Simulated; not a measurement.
Values are calculated unless marked as measured or tabulated.
As I, configuration [Ar] 3d9 4s2 4p3 4f1 (not the ground configuration). Level of theory: Dirac Kohn-Sham, LDA (Slater exchange, VWN5 correlation), spin-unpolarised, spherical densities, point nucleus; open shells fill j = l - 1/2 first (a radial shooting solver on a logarithmic mesh with Libxc functionals).

Unscreened Slater integrals over Kohn-Sham orbitals (cm^-1). Large and small components are both included. Empty in this configuration: 5s1/2.

integral,value
"F0(4f5/2,4f5/2)",11354
"F2(4f5/2,4f5/2)",6648.3
"F4(4f5/2,4f5/2)",4540.2
"F0(4f5/2,4p3/2)",13824
"F2(4f5/2,4p3/2)",434.60
"G2(4f5/2,4p3/2)",14.035
"G4(4f5/2,4p3/2)",8.9486
"F0(4f5/2,4p1/2)",13824
"G2(4f5/2,4p1/2)",13.031
"F0(4f5/2,4s1/2)",13825
"G3(4f5/2,4s1/2)",3.9667
"F0(4f5/2,5s1/2)",13786
"G3(4f5/2,5s1/2)",426.28
"F0(4p3/2,4p3/2)",91498
"F2(4p3/2,4p3/2)",47647
"F0(4p3/2,4p1/2)",92260
"G2(4p3/2,4p1/2)",48006
"F0(4p3/2,4s1/2)",99736
"G1(4p3/2,4s1/2)",65266
"F0(4p3/2,5s1/2)",48373
"G1(4p3/2,5s1/2)",4684.5
"F0(4p1/2,4p1/2)",93046
"F0(4p1/2,4s1/2)",100760
"G1(4p1/2,4s1/2)",66600
"F0(4p1/2,5s1/2)",48477
"G1(4p1/2,5s1/2)",4496.0
"F0(4s1/2,4s1/2)",111010
"F0(4s1/2,5s1/2)",49478
"G0(4s1/2,5s1/2)",2545.5
"F0(5s1/2,5s1/2)",38416

The run behind this took 0.13 s of wall time on one thread (processor not recorded).
